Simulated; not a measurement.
Program: an electronic-structure code.

Input:

```yaml
crystal:
  lattice:
    - [6.92, 0.0, 0.0]
    - [-5.19, 8.989344, 0.0]
    - [0.0, 0.0, 5.53254]
  atoms:
    - { symbol: Tl, position: [0.01281655, 0.0039251, -0.0303543] }
    - { symbol: Tl, position: [0.11461024, 0.20745828, 0.45981463] }
    - { symbol: Tl, position: [0.01062256, 0.30464238, -0.0091197] }
    - { symbol: Tl, position: [0.20353409, 0.58986936, 0.55797758] }
    - { symbol: Tl, position: [0.02986544, 0.63599692, 0.05295476] }
    - { symbol: Tl, position: [0.12094729, 0.88607791, 0.49134795] }
    - { symbol: Tl, position: [0.42734673, -0.0483782, -0.01808278] }
    - { symbol: Tl, position: [0.64098304, 0.21460347, 0.41597718] }
    - { symbol: Tl, position: [0.50811204, 0.34589709, 0.01230848] }
    - { symbol: Tl, position: [0.70421755, 0.58803932, 0.55375351] }
    - { symbol: Tl, position: [0.58640223, 0.70626836, 0.03667651] }
    - { symbol: Tl, position: [0.6394332, 0.90061912, 0.48732965] }
    - { symbol: H, position: [0.75807916, 0.11055795, 0.70406462] }
basis:
  ecutwfc: 420.0
kpoints:
  mp_grid: { grid: [3, 2, 3] }
hamiltonian:
  xc: pbesol
scf:
  occupations: { method: fermi_dirac, width: 0.15 }
  lower_state_search: "off"
  max_iter: 2
md:
  timestep: 0.75
  n_steps: 25
  ensemble: nve
  temperature: 840.0
  initial_velocities: maxwell_boltzmann
  seed: 864384
```

Run as:

```bash
$ dft run input.yaml --threads 4 --pin off --max-ram 10240MiB --backend cpu --events-out ev --progress --plain --runs-dir out
```

What happens when this is run?

No converged result was reached.

```
[...]
Error: did not converge after 2 iterations: dr2 = 2.08e-2 (threshold 1.30e-8), under the density mixer `msr1`, which `scf.mixing.algorithm: auto` chose by the deck's other keys (type `scf.mixing.algorithm: msr1` to keep it); raise `scf.max_iter`, which need not help a stalled SCF, or adjust the mixing (`scf.mixing`) or, under a smearing, its width (`scf.occupations.width`, in either direction: another width is another result); this run sums exchange and correlation on more points than the dense …
```

Run time: the run behind this (13 atoms in its input, 2 SCF iterations) lasted 2.5 s of wall time on 4 threads of Intel Xeon Platinum 8375C (Ice Lake), with a peak memory of 1 GiB. The host was shared, and the program was a development build.
